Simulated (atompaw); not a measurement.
Pseudopotential generation for rhodium: PAW (atompaw), PBE, scalar-relativistic.

Input for atompaw 4.2.0.5:

```
Rh 45
GGA-PBE scalarrelativistic loggrid 1500 logderivrange -6 5 276
5 5 4 0 0 0
5 0 0
5 1 1
4 2 8
0 0 0
c
c
c
c
v
c
c
v
v
c
v
2
2.50 2.40 1.95 1.60
y
4.05
n
n
y
0.05
n
custom polynom vanderbiltortho besselshape
3 1 troulliermartins
2.50
2.50
1.80
2.15
2.50
2.05
PWSCFOUT
UPFDX 0.0125d0 UPFXMIN -7.d0 UPFZMESH 45.d0
END
```

Command:

```bash
atompaw < Rh.input > Rh.log
```

Resulting log (summary file):

```
[... start of the log left out ...]
   Valence                  :     -414.49060569577875

 PAW parameters:
       lmax =            2
         rc =    2.5095981426387830
        irc =         1099
   rc_shape =    2.4035680090880578
    rc_vloc =    1.9537373162651617
    rc_core =    1.6018572185025999
   Vloc: Norm-conserving Troullier-Martins with l= 3;e=   1.0000E+00
   Projector type: polynomial pseudization + Vanderbilt ortho.
   Bessel compensation charge shape zeroed at   2.4036E+00

 Number of basis functions     6
 No.   n  nodes  l      Energy         Cp coeff         Occ
  1    5    4    0   -0.4021594E+00  0.1077785E+02  0.0000000E+00
  2  999    5    0    0.4050000E+01  0.7675414E-01  0.0000000E+00
  3    4    2    1   -0.3835717E+01  0.3863541E+00  0.6000000E+01
  4    5    3    1   -0.1256756E+00  0.2327672E+02  0.1000000E+01
  5    4    1    2   -0.5619189E+00 -0.6392088E+00  0.8000000E+01
  6  999    2    2    0.5000000E-01 -0.8680724E+00  0.0000000E+00

 Eigenvalues of overlap operator (in the basis of projectors):
    1       -2.67901969E-03
    2        9.62154570E-01
    3        2.88081941E+00
    4        8.07044949E+01
    5        2.55935209E+03
    6        1.83856613E+04

The overlap operator has at least one negative eigenvalue!
It might be not positive definite...
Program is stopping.
This probably means that your projectors are too similar
or that your PAW basis is incomplete.
Advice: try to change your input parameters (f.i. : reference energies).
```

The run stopped because the overlap operator built from these waves and projectors is not positive definite.

The run took about 5 s on one core of a shared server CPU.
